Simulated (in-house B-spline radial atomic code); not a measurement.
# Am⁺: [Rn] 5f7 7s1

All numbers are computed (Dirac-Kohn-Sham relativistic LDA, spherical fractional occupations; Fermi nucleus of rms radius 5.9048 fm) with an all-electron radial atomic-structure program (B-spline basis), not measured.

Z_r = [3n² - l(l+1)]/(2<r>); Z_e = n√(-2ε); the last column is Slater's effective charge. Values are occupation-weighted means over j. An effective charge above Z reflects the relativistic contraction of the inner shells.

```csv
shell,electrons,ε (eV),<r> (bohr),Z_r,Z_e,Slater
1s,2,-124080,0.01309,114.60,95.50,94.70
2s,2,-23487,0.05406,110.98,83.10,90.85
2p,6,-19761,0.05062,98.78,76.22,90.85
3s,2,-5998.6,0.1408,95.87,62.99,83.75
3p,6,-4951.3,0.1446,86.45,57.23,83.75
3d,10,-3907.4,0.1331,78.88,50.84,73.85
4s,2,-1559.9,0.305,78.68,42.83,67.25
4p,6,-1211.9,0.3273,70.27,37.75,67.25
4d,10,-824.99,0.3413,61.53,31.15,55.85
4f,14,-445.52,0.3345,53.81,22.89,44.45
5s,2,-355.18,0.6284,59.68,25.55,37.35
5p,6,-243.56,0.7038,51.86,21.15,37.35
5d,10,-116.92,0.8266,41.74,14.66,23.85
6s,2,-56.695,1.393,38.76,12.25,11.30
6p,6,-30.354,1.735,30.54,8.96,11.30
7s,1,-9.2869,3.694,19.89,5.78,3.20
5f,7,-9.0573,1.35,23.33,4.08,14.90
```

The least bound orbital is 5f7/2 at -8.557 eV, while the most diffuse is 7s1/2 (<r> = 3.694 bohr against 1.374 bohr): energy order and size order differ.

Spin-orbit splittings of the orbital energies (j = l + 1/2 above j = l - 1/2 when positive): 2p 4421 eV, 3p 1029 eV, 3d 206.4 eV, 4p 273 eV, 4d 50.01 eV, 4f 13.45 eV, 5p 67.63 eV, 5d 10.13 eV, 6p 10.54 eV, 5f 1.168 eV.

For the 1s electron the small component carries 13.6 % of the norm, the zero-frequency Breit interaction raises the level by 565.8 eV, self-energy by 395.2 eV, and vacuum polarisation lowers it by 103.1 eV.

Run time: the run behind this took 3.2 s of wall time on one thread (processor not recorded).
